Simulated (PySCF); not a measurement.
C4H8Si.
Bonds: C1–C2 (triple), C2–Si3, Si3–C4, C4–C5. Hydrogens: H6 on C1; H7, H8 on Si3; H9, H10 on C4; H11, H12, H13 on C5.

The closed-shell SCF was solved with PySCF and density fitting under several settings on one GFN2-xTB geometry (grid level 2 and gas phase unless stated).

```tsv
settings	basis functions	SCF cycles	E (Eh)	HOMO (eV)	LUMO (eV)	dipole (D)
PBE0/pcSseg-1	132	14	-446.3212	-8.03	0.10	0.63
CAM-B3LYP/def2-SVPD	168	12	-446.3805	-9.37	0.97	0.62
PBE0/STO-3G, IEF-PCM benzene, grid level 4	37	12	-441.1400	-5.87	5.03	0.82
PBE/MINI	37	13	-443.3820	-8.91	-2.05	1.01
LDA/Sadlej pVTZ, IEF-PCM acetonitrile	200	15	-444.0390	-6.91	-1.18	1.01
PBE0/Sadlej pVTZ	200	14	-446.3728	-8.00	-0.23	0.69
```

Question: Estimate the rows for these settings: (1) X3LYP/6-311+G(2d,p); (2) PBE0/def2-SVPD; (3) OPBE/pcSseg-1.

Answer: 
```csv
settings,basis functions,SCF cycles,E (Eh),HOMO (eV),LUMO (eV),dipole (D)
"X3LYP/6-311+G(2d,p)",191,14,-446.6308,-7.83,-0.34,0.66
PBE0/def2-SVPD,168,14,-446.1525,-8.03,-0.01,0.67
OPBE/pcSseg-1,132,15,-446.5280,-6.78,-0.68,0.68
```

Question: Over all rows, what range does the HOMO–LUMO gap span?

Answer: From 5.73 eV (LDA/Sadlej pVTZ, IEF-PCM acetonitrile) to 10.90 eV (PBE0/STO-3G, IEF-PCM benzene, grid level 4). The functional of the narrowest has no exact exchange, that of the widest 25 % exact exchange.

Question: Compare two rows with the functional PBE0: PBE0/Sadlej pVTZ and PBE0/def2-SVPD. Which energy is lower, and by how much?

Answer: PBE0/Sadlej pVTZ (200 functions) lies 0.2203 Eh or 138 kcal/mol below PBE0/def2-SVPD (168 functions).

Cycle counts include a coarse-grid stage where the run had one. All basis functions are spherical, in the Pople sets too. One conformer (not necessarily the lowest) at the GFN2-xTB geometry, without vibrations or thermal averaging.

The values belong to the conformer `[CH:1]#[C:2][SiH2:3][CH2:4][CH3:5]`: C2–Si3–C4–C5 59°.

Run times: 9 timed runs behind this (inputs of 13 atoms) needed 6 to 28 s of wall time each (median 18 s), on one thread of Arm Neoverse V1 or Arm Neoverse V2. Among them: PBE0/STO-3G NMR shielding, 6 s; PBE0/pcSseg-1 NMR shielding, 15 s; OPBE/pcSseg-1 NMR shielding, 16 s; LDA/Sadlej pVTZ NMR shielding, 19 s; TDDFT PBE0/def2-SVPD, 23 s; PBE0/Sadlej pVTZ NMR shielding, 28 s. Each time covers all that its run computed. The hosts were shared, so the times are rough.
